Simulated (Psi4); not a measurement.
HO3S, charge -1, singlet, geometry from GFN2-xTB (a state made from the parent by changing its charge) (a gas-phase anion, which may not be bound at this level). Base run: HF/STO-3G in Psi4.

Here is a job for Psi4.
```
memory 2 GB

molecule {
-1 1
  O    -0.30337657    1.37094129    0.14916757
  S    -0.22682072   -0.02602722   -0.35122204
  O    -0.98528832   -0.96344190    0.49967529
  O     1.51716200   -0.40113072   -0.00777511
  H     1.80115449    0.36548603    0.49101065
}

set basis sto-3g

energy('scf')
print_variables()
```

The base run was repeated with changes; each row names its change, and settings that it needs were set with it.

| change | basis functions | E (Eh) |
|---|---|---|
| base | 25 | -614.85610 |
| basis = 3-21G | 42 | -619.30945 |
| basis = def2-SV(P) | 62 | -622.32453 |
| basis = pcseg-1 | 65 | (withheld) |
| basis = cc-pVDZ | 65 | -622.65133 |
| basis = 6-31G* | (withheld) | (withheld) |
| basis = cc-pV(D+d)Z | 70 | -622.67845 |
| basis = 6-31+G* | 82 | -622.65897 |
| basis = def2-SVPD | 104 | -622.38595 |
| basis = aug-pcseg-1 | 105 | -622.59635 |
| basis = 6-311+G(2d,p) | (withheld) | (withheld) |
| basis = def2-TZVP | (withheld) | (withheld) |
| basis = cc-pVQZ | 254 | -622.83074 |

Task: What belongs in the gaps?

Result: 
- basis = pcseg-1, E (Eh): -622.56614
- basis = 6-31G*, basis functions: 66
- basis = 6-31G*, E (Eh): -622.63254
- basis = 6-311+G(2d,p), basis functions: 122
- basis = 6-311+G(2d,p), E (Eh): -622.77258
- basis = def2-TZVP, basis functions: 136
- basis = def2-TZVP, E (Eh): -622.81540

Totals compare only among sets that treat the same electrons; sets with core potentials leave the core out.

A gas-phase anion may not be bound at this level; its values then depend on the basis.
